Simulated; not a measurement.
A set of 12 reactions (hydrolysis), with CCSD(T)/CBS values in kJ/mol:

| reaction | ΔE |
| --- | --- |
| `[SiH3]OB(O[SiH3])O[SiH3]` + H₂O → `OB(O[SiH3])O[SiH3]` + `O[SiH3]` | 21.3 |
| `CO[SiH2][SiH2]Cl` + H₂O → `CO[SiH2][SiH2]O` + HCl | 19.1 |
| `[CH3][Al]([SiH3])[Cl]` + H₂O → `[OH][Al]([SiH3])[Cl]` + CH₄ | -144.3 |
| `F[SiH2][SiH](F)S` + H₂O → `O[SiH](F)S` + `F[SiH3]` | -125.5 |
| `C[CH2][Al]([NH2])[F]` + H₂O → `C[CH2][Al]([OH])[F]` + NH₃ | -45.4 |
| `Cl[SiH]1CCO1` + H₂O → `O[SiH]1CCO1` + HCl | -3.1 |
| `C[SiH]([GaH2])[GeH2][GeH3]` + H₂O → `[OH][GeH2][GeH3]` + `C[SiH2][GaH2]` | 25.4 |
| `O[SiH2][GaH][SiH3]` + H₂O → `O[SiH2][GaH][OH]` + SiH₄ | -58.4 |
| `[AlH2][SiH2][GeH3]` + H₂O → `O[SiH2][AlH2]` + GeH₄ | -41.9 |
| `[NH2][Cd][Br]` + H₂O → `[NH2][Cd][OH]` + HBr | 143.3 |
| `F[C@H]1O[Si@H]1[GeH3]` + H₂O → `O[Si@H]1O[C@H]1F` + GeH₄ | -91.4 |
| `C=N/C([SiH3])=C\Cl` + H₂O → `O/C([SiH3])=C\Cl` + `C=N` | 23.8 |

Program: an electronic-structure code. Geometries: PBE0-D4/def2-TZVP. ΔE: electronic, gas phase. CBS: MP2 limit from def2 TZ/QZ plus the TZ coupled-cluster correction, frozen cores. This one scheme is used for every species. Double bonds are as drawn, so ΔE can hold a change between cis and trans. Functionals use def2-TZVPP. B3LYP here is the variant with VWN-RPA as its local correlation; programs differ in this. Elements past krypton have def2 core potentials. For Br, Cd, Ga, Ge outer-core shells are correlated without core-valence functions, which leaves a few kJ/mol of doubt a bond. Scalar relativity is left out up to krypton. Each species was taken in one conformer, which may not be the lowest.

(1) Give the mean, mean absolute and largest difference (level minus CCSD(T)/CBS, kJ/mol) for: PBE0-D4, ωB97X-V, PBE, r2SCAN, B3LYP, HF/def2-TZVPP, SCS-MP2/def2-TZVPP, CCSD/def2-TZVPP, CCSD(T)/def2-TZVPP, HF/def2-QZVPP, MP2/def2-QZVPP, SCS-MP2/def2-QZVPP, MP2/CBS(def2), CCSD/CBS(def2). (Estimate.)

The largest T1 diagnostic in the set is 0.016, for `[NH2][Cd][OH]` (customary mark 0.02).

CCSD(T)/CBS is a level of theory with its own doubt, and the functionals carry their triple-zeta basis error, so these figures describe this set and don't rank the functionals.

Answers

(1) The calculation gave: 
| level | mean | mean absolute | largest |
| --- | --- | --- | --- |
| PBE0-D4 | 4.4 | 6.0 | 15.1 |
| ωB97X-V | -5.8 | 5.8 | -15.3 |
| PBE | 0.9 | 8.2 | 19.4 |
| r2SCAN | -4.7 | 4.7 | -9.1 |
| B3LYP | -9.4 | 9.4 | -22.7 |
| HF/def2-TZVPP | -14.4 | 19.2 | -39.7 |
| SCS-MP2/def2-TZVPP | -8.4 | 8.5 | -15.0 |
| CCSD/def2-TZVPP | -5.5 | 5.5 | -10.4 |
| CCSD(T)/def2-TZVPP | -4.1 | 4.1 | -6.9 |
| HF/def2-QZVPP | -15.1 | 19.4 | -41.8 |
| MP2/def2-QZVPP | -2.1 | 4.0 | -8.9 |
| SCS-MP2/def2-QZVPP | -6.5 | 6.9 | -12.8 |
| MP2/CBS(def2) | -0.1 | 3.8 | 10.1 |
| CCSD/CBS(def2) | -1.4 | 2.2 | 4.2 |

Wall-clock times of runs on species here (2 to 16 atoms): PBE0-D4/def2-TZVPP single point (35 runs), 0.2 to 7 s each on 2 to 4 threads, plus one NVIDIA H100 GPU for 4 of the runs; CCSD(T)/def2-QZVPP single point (11 runs), 0.95 to 33 s each on 2 threads, plus one NVIDIA H100 GPU for 2 of the runs; PBE0-D4/def2-TZVP relaxation (35 runs), 0.65 s to 3.7 min each on 2 to 4 threads, plus one NVIDIA H100 GPU for 5 of the runs; PBE0-D4/def2-TZVP vibrational analysis (28 runs), 0.8 s to 3.2 min each on 2 to 4 threads, plus one NVIDIA H100 GPU for 3 of the runs. They ran on various AMD EPYC, Arm Neoverse and Intel Xeon processors (where recorded). Some hosts and some GPUs were shared, and the program was a development build.
